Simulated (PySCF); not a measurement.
CH₅AlO₂ (SMILES [CH3][Al]([OH])[OH]), singlet, at a GFN2-xTB geometry (such geometries of metal compounds can be far from the true shape). Base run: DF-CAMB3LYP/6-311++G** (PySCF).

Here is a job for PySCF.
```python
from pyscf import gto, scf, dft
import numpy

mol = gto.Mole()
mol.atom = '''
    Al    0.07749548    0.07275953    0.00557869
    C    -1.42912426   -1.22415675   -0.13625489
    H    -1.10357429   -2.14553357   -0.61524509
    H    -2.25578416   -0.81633085   -0.71240214
    H    -1.80016565   -1.49817487    0.84929070
    O    -0.03916589    1.51144195   -0.78735585
    H    -0.09952938    2.33824639   -1.24017123
    O     1.37525186   -0.37239246    0.91660087
    H     2.13766999   -0.59153638    1.42957391
'''
mol.basis = '6-311++g**'
mol.verbose = 4
mol.build()
print('smallest overlap eigenvalue', numpy.linalg.eigvalsh(mol.intor('int1e_ovlp'))[0])

mf = dft.RKS(mol)
mf.xc = 'camb3lyp'
mf = mf.density_fit(auxbasis='def2-universal-jkfit')
mf.kernel()
```

Each row names what was changed in the base input. In the threshold rows the call was `scf.addons.remove_linear_dep_(mf, threshold=t, lindep=t)`, with the trigger `lindep` set to the same value as the threshold.

```tsv
change	ΔE vs base (mEh)	basis functions	orbitals kept	dipole (D)	SCF cycles	outcome
base	0.000	131	131	0.87	10	converged
remove_linear_dep_ threshold = 1e-6	0.000	131	131	0.87	10	converged
remove_linear_dep_ threshold = 1e-5	0.000	131	131	0.87	10	converged
remove_linear_dep_ threshold = 1e-3	-	131	-	-	50	not converged
remove_linear_dep_ threshold = 1e-2	-	131	-	-	50	not converged
remove_linear_dep_ threshold = 1e-8	0.000	131	131	0.87	10	converged
cart = on	-2.649	135	135	0.87	10	converged
remove_linear_dep_ threshold = 1e-4	0.000	131	131	0.87	10	converged
```
